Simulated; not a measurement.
Kinetic energies: the exact non-interacting value of the Kohn-Sham orbitals and orbital-free approximations, in hartree. Species: Rn [Rn]; B3+ [He]. All-electron calculation, non-relativistic Kohn-Sham, exchange-only LDA, spin-polarised, spherical densities, point nucleus. Program: a radial shooting solver on a logarithmic mesh with Libxc functionals. Every spin shell is full or empty, so the densities are truly spherical. Functionals are evaluated on that one density, not self-consistently.

| functional | Rn | B3+ |
|---|---|---|
| exact | 21852.3 | 21.5801 |
| Thomas-Fermi | 20870 | 19.602 |
| TF + vW | 28414 | 41.182 |
| TF + vW/9 | 21708 | 22.000 |
| LC94 | 21860 | 21.905 |
| APBEK | 21865 | 21.878 |
| revAPBEK | 21894 | 22.069 |
| Perdew 92 | 21710 | 22.004 |
| Thakkar | 21680 | 21.956 |
| Pearson | 21677 | 20.928 |
| LKT | 25235 | 34.849 |
| PG1 | 24487 | 33.243 |

Cost: of two timed runs behind this, the shorter took 0.04 s of wall time and the longer 0.21 s, on one thread (processor not recorded).
